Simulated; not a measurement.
All values below come from B3LYP-D3(BJ)/def2-TZVP. No frequencies were computed at this level; a stability line speaks of the orbitals, not of the geometry.

Input:
```yaml
crystal:
  periodic: [false, false, false]
  atoms:
    - { symbol: Si, position_ang: [-1.453832, 0.668307, -0.207434] }
    - { symbol: C, position_ang: [-0.29835, -0.829788, -0.013722] }
    - { symbol: Si, position_ang: [1.542978, -0.417099, 0.222783] }
    - { symbol: H, position_ang: [-1.201286, 1.4144, -1.435829] }
    - { symbol: H, position_ang: [-1.472655, 1.518504, 0.9782] }
    - { symbol: H, position_ang: [-0.635776, -1.427004, 0.835759] }
    - { symbol: H, position_ang: [-0.404613, -1.469707, -0.892005] }
    - { symbol: H, position_ang: [2.125833, 0.22946, -0.94763] }
    - { symbol: H, position_ang: [1.797698, 0.312927, 1.459875] }
basis:
  gaussian: { orbitals: def2-tzvp }
hamiltonian:
  xc: b3lyp
  dispersion: d3bj
relax:
  max_steps: 150
magnetization:
  spin_polarized: true
  initial_magnetization: 2
```

Output:

```
Functional definition: B3LYP
966 factors; their error is unknown
mean field evaluation 1: about -16882.4069 eV, gradient 3.8e1 eV
mean field evaluation 2: about -16874.3008 eV, gradient 5.0e1 eV
mean field evaluation 4: about -16889.3068 eV, gradient 1.0e0 eV
mean field evaluation 8: about -16889.3615 eV, gradient 1.6e-1 eV
mean field evaluation 16: about -16889.3616 eV, gradient 6.0e-6 eV
mean field -16889.36155949 eV, -620.6725892909 hartree, gradient 6.0e-6 eV, S^2 2.003674; 0 other end points of the search recorded, 0 dependent functions left out
reference -16889.36182953 eV, -620.6725992147 hartree; 21, 19 occupied and 120, 122 virtual orbitals, 966 factors
relax step   1: F+E_penalty+E_count = -16889.74943072 eV  Δ(F+E_penalty+E_count) = +0.000e0 eV  max|allowed force component| = 9.101e-1 eV/Å  Δτ_max = 0.0000 Å  (28 SCF iters, accepted)
these checks for a lower state are left out or cut short: starts, cluster_reference, orbital_swaps, neighbouring_geometries, increment
966 factors; their error is unknown
mean field -16889.40961877 eV, -620.6743554369 hartree, gradient 2.0e-5 eV, S^2 2.003349; 0 other end points of the search recorded, 0 dependent functions left out
reference -16889.40988855 eV, -620.6743653511 hartree; 21, 19 occupied and 120, 122 virtual orbitals, 966 factors
relax step   2: F+E_penalty+E_count = -16889.79852833 eV  Δ(F+E_penalty+E_count) = -4.910e-2 eV  max|allowed force component| = 3.217e-1 eV/Å  Δτ_max = 0.0529 Å  (30 SCF iters, accepted)
these checks for a lower state are left out or cut short: starts, cluster_reference, orbital_swaps, neighbouring_geometries, increment
966 factors; their error is unknown
mean field -16889.41677871 eV, -620.6746185597 hartree, gradient 2.4e-5 eV, S^2 2.003381; 0 other end points of the search recorded, 0 dependent functions left out
reference -16889.41704894 eV, -620.6746284907 hartree; 21, 19 occupied and 120, 122 virtual orbitals, 966 factors
relax step   3: F+E_penalty+E_count = -16889.80625767 eV  Δ(F+E_penalty+E_count) = -7.729e-3 eV  max|allowed force component| = 7.064e-2 eV/Å  Δτ_max = 0.0173 Å  (31 SCF iters, accepted)
these checks for a lower state are left out or cut short: starts, cluster_reference, orbital_swaps, neighbouring_geometries, increment
966 factors; their error is unknown
mean field evaluation 32: about -16889.3704 eV, gradient 2.1e-1 eV
mean field -16889.41659020 eV, -620.6746116320 hartree, gradient 1.2e-5 eV, S^2 2.003371; 0 other end points of the search recorded, 0 dependent functions left out
reference -16889.41686004 eV, -620.6746215485 hartree; 21, 19 occupied and 120, 122 virtual orbitals, 966 factors
relax step   4: F+E_penalty+E_count = -16889.80659475 eV  Δ(F+E_penalty+E_count) = -3.371e-4 eV  max|allowed force component| = 1.616e-2 eV/Å  Δτ_max = 0.0066 Å  (25 SCF iters, accepted)
these checks for a lower state are left out or cut short: starts, cluster_reference, orbital_swaps, neighbouring_geometries, increment
966 factors; their error is unknown
mean field -16889.41632631 eV, -620.6746019342 hartree, gradient 1.4e-5 eV, S^2 2.003366; 0 other end points of the search recorded, 0 dependent functions left out
reference -16889.41659586 eV, -620.6746118401 hartree; 21, 19 occupied and 120, 122 virtual orbitals, 966 factors
relax step   5: F+E_penalty+E_count = -16889.80666847 eV  Δ(F+E_penalty+E_count) = -7.373e-5 eV  max|allowed force component| = 2.285e-3 eV/Å  Δτ_max = 0.0129 Å  (25 SCF iters, accepted)
966 factors; their error is unknown
mean field -16889.41632631 eV, -620.6746019342 hartree, gradient 1.7e-5 eV, S^2 2.003366; 1 other end points of the search recorded, 0 dependent functions left out
reference -16889.41659586 eV, -620.6746118401 hartree; 21, 19 occupied and 120, 122 virtual orbitals, 966 factors
Total energy: -16889.80693803 eV, -620.6889566502 hartree
Atom 0 at    -1.472711     0.634236    -0.211383 Å, force     0.000014     0.000329    -0.000345 eV/Å
Atom 1 at    -0.297698    -0.827206    -0.012939 Å, force    -0.000826    -0.002285    -0.000031 eV/Å
Atom 2 at     1.536237    -0.455452     0.220086 Å, force     0.000264     0.000277    -0.000199 eV/Å
Atom 3 at    -1.142219     1.417500    -1.430166 Å, force     0.001390    -0.000314    -0.000108 eV/Å
Atom 4 at    -1.433832     1.512473     0.986723 Å, force    -0.000220    -0.000936     0.000570 eV/Å
Atom 5 at    -0.633861    -1.416797     0.846132 Å, force     0.000677     0.001840    -0.000517 eV/Å
Atom 6 at    -0.403967    -1.468061    -0.894107 Å, force     0.000353     0.001311     0.001160 eV/Å
Atom 7 at     2.085648     0.263078    -0.958928 Å, force    -0.001036     0.000042    -0.000709 eV/Å
Atom 8 at     1.762400     0.340229     1.454578 Å, force    -0.000616    -0.000263     0.000179 eV/Å
Dipole moment:    -0.059796    -0.166280    -0.002947 e Å
```

Cost: about 29 core-seconds (a rough figure).
